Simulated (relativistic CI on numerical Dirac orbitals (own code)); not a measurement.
**Electric-dipole lines of Mt37+**

Calculated at this level of theory: Dirac-Coulomb-Breit CI, orbitals from a KLI potential per configuration, QED by a radiative potential, unscaled Slater integrals (own radial code, finite nucleus).

Configurations in the expansion (outside the closed core [Kr] 4d10 4f14): 5s2 5p6 5d4, 5s2 5p6 5d3 5f, 5s2 5p5 5d5, 5s2 5p6 5d3 5g, 5s2 5p6 5d3 6s, 5s2 5p5 5d4 5f, 5s 5p6 5d5, 5s2 5p6 5d2 5f 6s, 5s2 5p6 5d3 6p, 5s2 5p5 5d4 5g, 5s 5p6 5d4 5f, 5s2 5p6 5d2 5f 5g, 5s2 5p6 5d2 6s 6p, 5s2 5p6 5d3 6d, 5s2 5p6 5d3 7s, 5s2 5p6 5d2 6s2, 5s2 5p6 5d 5f 6s2, 5s2 5p6 5d 5g 6s2, 5s2 5p5 5d2 5f 6s2, 5p6 5d6, 5p5 5d7, 5p5 5d6 5f. Double excitations out of closed p, d and f shells are left out; levels of such configurations are missing from the list, as are those of other unlisted configurations, and high levels can miss mixing partners. These lack a partner that the ground configuration has and come out too high: 5s2 5p5 5d4 5g.

| λ vac (Å) | Lower | Upper | A (s⁻¹) | gf | Branching (%) |
| --- | --- | --- | --- | --- | --- |
| 47.893 | 5s2 5p6 5d4 3F_4 [3] | 5s2 5p6 5d3 5f 3H°_4 [217] | 1.19e+12 | 3.68e+00 | 18.5 |
| 48.125 | 5s2 5p6 5d4 5D_2 [4] | 5s2 5p6 5d3 5f 3F°_3 [216] | 3.30e+12 | 8.01e+00 | 52.4 |
| 48.261 | 5s2 5p6 5d4 3F_3 [5] | 5s2 5p6 5d3 5f 3H°_4 [217] | 5.05e+12 | 1.59e+01 | 78.6 |
| 48.266 | 5s2 5p6 5d4 3F_4 [3] | 5s2 5p6 5d3 5f 3G°_5 [204] | 5.99e+12 | 2.30e+01 | 99.3 |
| 48.294 | 5s2 5p6 5d4 3F_3 [5] | 5s2 5p6 5d3 5f 3F°_3 [216] | 2.62e+12 | 6.41e+00 | 41.7 |
| 48.349 | 5s2 5p6 5d4 3P_0 [1] | 5s2 5p6 5d3 5f 3D°_1 [89] | 6.50e+12 | 6.83e+00 | 99.9 |
| 48.466 | 5s2 5p6 5d4 5D_2 [4] | 5s2 5p6 5d3 5f 3D°_2 [205] | 3.13e+12 | 5.51e+00 | 59.7 |
| 48.478 | 5s2 5p6 5d4 3H_5 [10] | 5s2 5p6 5d3 5f 3I°_6 [315] | 4.91e+12 | 2.25e+01 | 74.5 |
| 48.493 | 5s2 5p6 5d4 3H_4 [8] | 5s2 5p6 5d3 5f 3F°_4 [306] | 1.73e+12 | 5.49e+00 | 37.1 |
| 48.507 | 5s2 5p6 5d4 1I_6 [11] | 5s2 5p6 5d3 5f 1K°_7 [321] | 6.36e+12 | 3.37e+01 | 99.9 |
| 48.668 | 5s2 5p6 5d4 3F_3 [13] | 5s2 5p6 5d3 5f 3H°_4 [324] | 2.77e+12 | 8.86e+00 | 67.3 |
| 48.685 | 5s2 5p6 5d4 3H_4 [8] | 5s2 5p6 5d3 5f 5F°_4 [304] | 1.52e+12 | 4.85e+00 | 39.1 |
| 48.694 | 5s2 5p6 5d4 1I_6 [11] | 5s2 5p6 5d3 5f 3I°_6 [315] | 1.67e+12 | 7.71e+00 | 25.3 |
| 48.714 | 5s2 5p6 5d4 5D_1 [2] | 5s2 5p6 5d3 5f 3D°_2 [185] | 1.63e+12 | 2.90e+00 | 47.1 |
| 48.787 | 5s2 5p6 5d4 5D_2 [6] | 5s2 5p6 5d3 5f 5P°_1 [298] | 4.37e+12 | 4.68e+00 | 83.4 |
| 48.792 | 5s2 5p6 5d4 3H_4 [8] | 5s2 5p6 5d3 5f 5F°_5 [302] | 1.50e+12 | 5.89e+00 | 33.1 |
| 48.808 | 5s2 5p6 5d4 5D_1 [2] | 5s2 5p6 5d3 5f 5P°_1 [184] | 3.46e+12 | 3.71e+00 | 84.7 |
| 48.960 | 5s2 5p6 5d4 3F_4 [3] | 5s2 5p6 5d3 5f 3F°_4 [195] | 4.43e+12 | 1.43e+01 | 84.3 |
| 48.962 | 5s2 5p6 5d4 3G_4 [14] | 5s2 5p6 5d3 5f 3H°_5 [319] | 3.35e+12 | 1.32e+01 | 68.0 |
| 49.132 | 5s2 5p6 5d4 3H_5 [10] | 5s2 5p6 5d3 5f 5F°_5 [302] | 1.86e+12 | 7.41e+00 | 41.1 |
| 49.700 | 5s2 5p6 5d4 3F_4 [17] | 5s2 5p6 5d3 5f 3G°_5 [333] | 2.13e+12 | 8.69e+00 | 48.3 |
| 49.825 | 5s2 5p6 5d4 3H_6 [24] | 5s2 5p6 5d3 5f 3I°_7 [379] | 5.09e+12 | 2.84e+01 | 99.9 |
| 49.847 | 5s2 5p6 5d4 5D_4 [20] | 5s2 5p6 5d3 5f 3G°_4 [373] | 2.70e+12 | 9.06e+00 | 53.9 |
| 49.905 | 5s2 5p6 5d4 3G_5 [23] | 5s2 5p6 5d3 5f 3H°_6 [377] | 3.45e+12 | 1.67e+01 | 70.7 |
| 50.075 | 5s2 5p6 5d4 1G_4 [30] | 5s2 5p6 5d3 5f 1H°_5 [390] | 4.81e+12 | 1.99e+01 | 97.4 |
| 50.076 | 5s2 5p6 5d4 3F_3 [29] | 5s2 5p6 5d3 5f 3G°_4 [389] | 3.54e+12 | 1.20e+01 | 78.0 |
| 50.102 | 5s2 5p6 5d4 3D_3 [26] | 5s2 5p6 5d3 5f 1G°_4 [382] | 3.84e+12 | 1.30e+01 | 75.7 |
| 50.320 | 5s2 5p6 5d4 3G_5 [23] | 5s2 5p6 5d3 5f 3G°_5 [375] | 2.53e+12 | 1.06e+01 | 51.0 |
| 51.254 | 5s2 5p6 5d4 1I_6 [11] | 5s2 5p6 5d3 5f 3H°_6 [277] | 2.26e+12 | 1.16e+01 | 76.6 |
| 55.759 | 5s2 5p6 5d4 3H_6 [24] | 5s2 5p6 5d3 5f 3H°_6 [322] | 1.73e+12 | 1.05e+01 | 65.4 |

Terms are leading LS components. Brackets give the number of a level in order of energy, since labels repeat. The list gives strong lines, with weight on those to low levels, without lines whose two gauges differ by over a factor of 2.5, among the lowest 400 of 10155 levels, so that lines to higher ones, which can be the strongest, are missing. Levels whose partners in the same complex of configurations lie outside the list can be far off, and so can their lines. Rates are taken at the computed energies, electric ones in the length gauge.

At this charge energies of transitions that change n are usually good to better than 1 %, and those within a shell (Δn = 0) to a few per cent. Terms inside the open d or f shell come out 10 to 20 % too wide with unscaled integrals.

LS names give the leading component of a level, which can be under half, so a name can repeat, a term be missing and a line seem to break the LS rules.

The run behind this took 22 s on one thread of AMD EPYC 7R43 (Zen 3). The host was shared with other jobs, which can slow a run.
